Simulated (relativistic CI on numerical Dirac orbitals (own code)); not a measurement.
Ac XII: sensitivity of the levels to the model

Base calculation: Dirac-Coulomb-Breit CI, separate exchange-only KLI orbitals for each configuration, model QED (radiative potential, 1s self-energy scaled to tabulated hydrogen-like ionisation energies), unscaled Slater integrals.

CI space (outside the closed core [Kr] 4d10 4f14 5s2): 5p⁶5d¹⁰, 5p⁶5d⁹6s, 5p⁶5d⁹5f, 5p⁶5d⁹6p, 5p⁶5d⁹5g, 5p⁵5d¹⁰5f, 5p⁶5d⁹6d, 5p⁶5d⁹7s, 5p⁶5d⁹7p, 5p⁶5d⁹6f. Double excitations out of closed p, d and f shells are left out; levels of such configurations are missing from the list, as are those of other unlisted configurations, and high levels can miss mixing partners.

Variants: (1) valence Slater integrals scaled by 0.9; (2) configuration mixing switched off. Shifts of the energy above 5p⁶5d¹⁰ ¹S0, in cm⁻¹, for the lowest level and the first level of each name with at least 55 % of one term (blank where a level changes its place among those of its configuration and J or its character, or is not in the variant):

| Level | Base | Δ(1) | Δ(2) |
| --- | --- | --- | --- |
| 5p⁶5d¹⁰ ¹S0 | 0 | 0 | 0 |
| 5p⁶5d⁹6s ³D3 | 437051 | +361 | +235 |
| 5p⁶5d⁹6s ³D1 | 489186 | +302 | +255 |
| 5p⁶5d⁹6p ³P°2 | 596296 | +953 | +488 |
| 5p⁶5d⁹6p ³F°2 | 648770 | +824 | +729 |
| 5p⁶5d⁹6p ³F°4 | 684348 | +446 | +685 |
| 5p⁶5d⁹6p ¹P°1 | 690257 | +34 | +2018 |
| 5p⁶5d⁹5f ³P°0 | 693701 | +3498 | +609 |
| 5p⁶5d⁹6p ³D°3 | 696294 | -804 | +283 |
| 5p⁶5d⁹5f ³P°1 | 701721 | +2689 | -1087 |
| 5p⁶5d⁹5f ³P°2 | 712504 | +2181 | -440 |
| 5p⁶5d⁹5f ³H°6 | 717464 | +1595 | -34 |
| 5p⁶5d⁹5f ³H°5 | 718145 | +1109 | -21 |
| 5p⁶5d⁹6p ³P°0 | 730430 | +927 | -571 |

At this charge transitions that keep the count of f electrons are usually good to a few per cent. Levels and lines within the n = 5 or 6 shells can be off by up to 10 % or somewhat more, and those that change n by about 2 %, since core polarisation is missing. Levels that differ in their count of f electrons can be misplaced by several ten thousand cm⁻¹, since the correlation energy of f electrons is missing or only estimated; rates across such gaps can be off by orders of magnitude.

Ionisation energy from one configuration of each of the two ions, the ground ones as tabulated or assumed: base 232.901 eV. The NIST ASD value (theoretical) is 233 ± 2.5 eV.

LS names give the leading component of a level, which can be under half, so a name can repeat, a term be missing and a line seem to break the LS rules.

Run times: 3 timed runs behind this took 0.97 to 0.98 s of wall time each, on one thread of Arm Neoverse V2. The hosts were shared with other jobs, which can slow a run.
